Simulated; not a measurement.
Neutral radon, 86 electrons, occupied as [Xe] 4f14 5d10 6s1.5 6p6 7s0.5 (fractional occupations, a model configuration).

Calculated with a radial shooting solver on a logarithmic mesh with Libxc functionals: scalar-relativistic Kohn-Sham, AM05, spin-polarised, spherical densities, point nucleus; open shells are filled with parallel spins first (spin-orbit coupling, left out, can overturn this in heavy ions).

Energy parts (hartree):
total: -23544.5036
kinetic: 27016.1509
electron-nucleus: -59094.8661
Hartree: 8942.0216
exchange-correlation: -407.8100

Orbitals (lengths in bohr, moments of r in powers of bohr; r(max) is where P^2 peaks; r(90%) holds 90 % of the orbital's charge):
| orbital | occ. | eigenvalue (hartree) | <r^2> | r(max) | <r^4> | r(90%) |
|---|---|---|---|---|---|---|
| 1s up | 1 | -3622.936 | 0.0003151 | 0.009121 | 2.781e-07 | 0.0277 |
| 1s down | 1 | -3622.935 | 0.0003151 | 0.009121 | 2.781e-07 | 0.0277 |
| 2s up | 1 | -659.8654 | 0.004751 | 0.05342 | 0.00003933 | 0.0985 |
| 2s down | 1 | -659.8649 | 0.004751 | 0.05342 | 0.00003933 | 0.0985 |
| 2p up | 3 | -559.4578 | 0.004121 | 0.04491 | 0.00003379 | 0.0948 |
| 2p down | 3 | -559.4573 | 0.004121 | 0.04491 | 0.00003379 | 0.0948 |
| 3s up | 1 | -161.9041 | 0.03049 | 0.1508 | 0.001400 | 0.240 |
| 3s down | 1 | -161.9035 | 0.03049 | 0.1508 | 0.001400 | 0.240 |
| 3p up | 3 | -133.5297 | 0.03199 | 0.1520 | 0.001601 | 0.248 |
| 3p down | 3 | -133.5291 | 0.03199 | 0.1520 | 0.001601 | 0.248 |
| 3d up | 5 | -106.3875 | 0.02653 | 0.1239 | 0.001229 | 0.233 |
| 3d down | 5 | -106.3869 | 0.02653 | 0.1239 | 0.001229 | 0.233 |
| 4s up | 1 | -38.65515 | 0.1436 | 0.3375 | 0.02960 | 0.511 |
| 4s down | 1 | -38.65433 | 0.1436 | 0.3375 | 0.02960 | 0.511 |
| 4p up | 3 | -29.36780 | 0.1656 | 0.3579 | 0.04024 | 0.552 |
| 4p down | 3 | -29.36687 | 0.1656 | 0.3579 | 0.04023 | 0.552 |
| 4d up | 5 | -19.18630 | 0.1834 | 0.3623 | 0.05238 | 0.592 |
| 4d down | 5 | -19.18526 | 0.1834 | 0.3623 | 0.05238 | 0.592 |
| 4f up | 7 | -8.08097 | 0.1963 | 0.3204 | 0.07193 | 0.639 |
| 4f down | 7 | -8.07987 | 0.1963 | 0.3204 | 0.07191 | 0.639 |
| 5s up | 1 | -7.52331 | 0.6603 | 0.7191 | 0.6189 | 1.09 |
| 5s down | 1 | -7.52139 | 0.6601 | 0.7191 | 0.6183 | 1.09 |
| 5p up | 3 | -4.80569 | 0.8520 | 0.8005 | 1.057 | 1.25 |
| 5p down | 3 | -4.80310 | 0.8511 | 0.8005 | 1.054 | 1.25 |
| 5d up | 5 | -1.81088 | 1.324 | 0.9352 | 2.791 | 1.59 |
| 5d down | 5 | -1.80505 | 1.320 | 0.9347 | 2.772 | 1.59 |
| 6s up | 1 | -0.90336 | 3.803 | 1.637 | 21.53 | 2.65 |
| 6s down | 0.5 | -0.88892 | 3.818 | 1.637 | 21.74 | 2.66 |
| 6p up | 3 | -0.36250 | 6.543 | 2.029 | 69.10 | 3.54 |
| 6p down | 3 | -0.35113 | 6.587 | 2.037 | 69.93 | 3.55 |
| 7s up | 0.5 | -0.05975 | 42.95 | 5.026 | 3051 | 9.20 |

The highest occupied level is 7s up at -1.626 eV. Summed over all electrons, <r^2> = 92.64 bohr^2, which gives a Langevin (diamagnetic) susceptibility term of -73.4 x 10^-6 cm^3/mol.

The run behind this took 0.31 s (wall time) on one thread (processor not recorded).
